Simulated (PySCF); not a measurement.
All values below come from TPSSh-D3(BJ)/def2-TZVP // r2SCAN-D4/def2-SVP (PySCF). All species are isolated molecules in the gas phase. One relaxed conformer stands for a flexible species; it need not be the lowest. 

Reference species: [Ag(CNH)(OH)] (neutral, multiplicity 1).

```
Property                                 Result
-------------------------------------  --------
charge on the central atom (Mulliken)    0.20 e
coordination number                           2
HOMO                                   -5.58 eV
HOMO–LUMO gap                           3.86 eV
```

Changed species: [Ag(CNH)(H)] (L = CNH, X = H; the reference has L = CNH, X = OH).

**Question.** What does the change do to the charge on the central atom (Mulliken), coordination number, HOMO and HOMO–LUMO gap?

**Answer.** the charge on the central atom (Mulliken) decreases by 0.32 e, to -0.12 e; the coordination number stays essentially unchanged; the HOMO falls by 0.04 eV, to -5.62 eV; the HOMO–LUMO gap is nearly the same.
